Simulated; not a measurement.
The numbers below are computed, except where a source is named.
Coulomb parameter of the 5f shell of the nobelium ion No2+ in the model configuration [Rn] 5f12 6d2, as a second difference U = [E(n + 0.5) + E(n - 0.5) - 2 E(n)] / (0.5)^2 with all orbitals relaxed. "Bare": the charge of the atom changes with n. "Screened": the 6d shell takes up the change at fixed total charge, which measures U(5f,5f) + U(6d,6d) - 2 U(5f,6d). Code: a radial shooting solver on a logarithmic mesh with Libxc functionals. Model: scalar-relativistic Kohn-Sham, r2SCAN, spin-unpolarised, spherical densities, finite nucleus; meta-GGA in the generalised Kohn-Sham scheme; Fermi nuclear charge, rms radius 5.9 fm (estimated from 0.836 A^(1/3) + 0.57 fm).

case               configuration  E - E(n) (eV)
start              [Rn] 5f12 6d2          0.000
bare +0.5        [Rn] 5f12.5 6d2        -13.747
bare -0.5        [Rn] 5f11.5 6d2         17.583
screened +0.5  [Rn] 5f12.5 6d1.5         -7.294
screened -0.5  [Rn] 5f11.5 6d2.5          8.191

U(bare) = 15.344 eV, U(screened by 6d) = 3.591 eV, against the Slater integral F0(5f,5f) = 25.166 eV with frozen orbitals.

Time and hardware: 5 timed runs behind this needed 0.19 to 0.21 s of wall time each (median 0.19 s), on one thread (processor not recorded).
